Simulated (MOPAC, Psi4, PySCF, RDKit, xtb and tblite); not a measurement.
Torsional profile of SMILES CC(C)(C)[SiH2][SiH2]S (C₄H₁₄SSi₂). Scanned: dihedral C2–Si5–Si6–S7; all other coordinates were relaxed at GFN2-xTB. GFN2-xTB can order the conformers of Si and Ge chains otherwise than DFT does. Points at φ and −φ are mirror images.

Geometry of the scan point at 30° (Å):
```
21

C     -0.8618    -0.6883    -1.6318
C     -1.0099     0.0394    -0.2954
C     -1.2816    -0.9880     0.8041
C     -2.1952     1.0017    -0.3826
Si     0.5922     1.0226     0.1071
Si     2.4156    -0.2915     0.6413
S      2.3181    -2.2048    -0.3743
H     -0.0431    -1.4046    -1.6009
H     -1.7744    -1.2352    -1.8688
H     -0.6710     0.0155    -2.4399
H     -0.4785    -1.7211     0.8587
H     -1.3758    -0.5054     1.7757
H     -2.2090    -1.5240     0.6022
H     -2.0339     1.7480    -1.1580
H     -2.3455     1.5201     0.5623
H     -3.1095     0.4581    -0.6207
H      0.3237     1.8924     1.2632
H      0.8808     1.9124    -1.0276
H      3.7146     0.2525     0.2409
H      2.5585    -0.6602     2.0522
H      3.4719    -2.6748     0.0681
```

- GFN2-xTB (xtb and tblite)
- MMFF94 // GFN2-xTB (RDKit)
- PBE/def2-SVP // GFN2-xTB (Psi4)
- PBE-D3(BJ)/def2-SVP // GFN2-xTB (Psi4)
- UFF // GFN2-xTB (RDKit)
- PM7, restricted, heats of formation // GFN2-xTB (MOPAC)
- PM3, restricted, heats of formation // GFN2-xTB (MOPAC)
- RKS-B3LYP/6-31G* = restricted B3LYP/6-31G*, spherical d, density fitting // GFN2-xTB (PySCF)
- RHF/3-21G = restricted Hartree-Fock/3-21G, density fitting // GFN2-xTB in PySCF 2.14.0
- RKS-M06-2X/6-31G* = restricted M06-2X/6-31G*, spherical d, density fitting // GFN2-xTB in PySCF 2.14.0

Least-squares fit of E(φ) = a0 + Σ (a_n cos nφ + b_n sin nφ), n = 1 to 4, to the 12 scan points, in kcal/mol above the lowest point of each profile (levels whose profile four harmonics don't fit are not listed):

| method | a0 | a1 | b1 | a2 | b2 | a3 | b3 | a4 | b4 | rms of fit |
|---|---|---|---|---|---|---|---|---|---|---|
| GFN2-xTB | 0.43 | 0.21 | 0.00 | -0.16 | 0.00 | 0.10 | 0.00 | 0.04 | 0.00 | 0.01 |
| MMFF94 | 0.84 | 0.24 | 0.00 | 0.64 | 0.00 | 0.62 | 0.00 | -0.18 | 0.00 | 0.02 |
| PBE/def2-SVP | 0.56 | -0.55 | 0.00 | 0.14 | 0.00 | 0.29 | 0.00 | -0.02 | 0.00 | 0.06 |
| PBE-D3(BJ)/def2-SVP | 0.73 | -0.84 | 0.00 | 0.12 | 0.00 | 0.32 | 0.00 | -0.02 | 0.00 | 0.07 |
| UFF | 0.71 | 0.05 | 0.00 | 0.43 | 0.00 | 0.60 | 0.00 | -0.10 | 0.00 | 0.03 |
| PM7 | 0.45 | -0.28 | 0.00 | 0.27 | 0.00 | 0.25 | 0.00 | -0.12 | 0.00 | 0.01 |
| PM3 | 0.18 | -0.09 | 0.00 | 0.20 | 0.00 | 0.01 | 0.00 | 0.02 | 0.00 | 0.00 |
| RKS-B3LYP/6-31G* | 0.36 | -0.16 | 0.00 | 0.21 | 0.00 | 0.19 | 0.00 | 0.04 | 0.00 | 0.02 |
| RHF/3-21G | 0.64 | -0.48 | 0.00 | 0.25 | 0.00 | 0.29 | 0.00 | 0.01 | 0.00 | 0.02 |
| RKS-M06-2X/6-31G* | 0.49 | -0.42 | 0.00 | 0.20 | 0.00 | 0.23 | 0.00 | 0.03 | 0.00 | 0.05 |

MMFF94 has few fitted parameters for silicon.
